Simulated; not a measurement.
The same hydrolysis along the group Mg, Zn, Cd.

Computed with an electronic-structure code on PBE0-D4/def2-TZVP structures; ΔE is electronic, products minus reactants. CBS: MP2 limit from def2 TZ/QZ plus the TZ coupled-cluster correction, frozen cores. This one scheme is used for every species. DFT in def2-TZVPP. def2 core potentials past Kr. For Br, Cd, Mg outer-core shells are correlated without core-valence functions, which leaves a few kJ/mol of doubt a bond. Scalar relativity is left out up to krypton. Each species was taken in one conformer, which may not be the lowest.

```csv
reaction,CCSD(T)/CBS(def2) (kcal/mol)
`[NH2][Mg][Br]` + H₂O → `[NH2][Mg][OH]` + HBr,22.6
`[NH2][Zn][Br]` + H₂O → `[NH2][Zn][OH]` + HBr,?
`[NH2][Cd][Br]` + H₂O → `[NH2][Cd][OH]` + HBr,34.2
```

Problem. Fill in the missing values. (Best estimate.)

Solution. The calculation gave: `[NH2][Zn][Br]` + H₂O → `[NH2][Zn][OH]` + HBr: +27.6 kcal/mol.

Largest T1 diagnostic: 0.017, for `[NH2][Zn][OH]`.

Wall-clock times of runs on species here: PBE0-D4/def2-TZVP vibrational analysis (8 runs), 0.8 to 88 s each. They ran on 2 to 4 threads of AMD EPYC 7R13 or Arm Neoverse V2 (where recorded). Some shared hosts; development build.
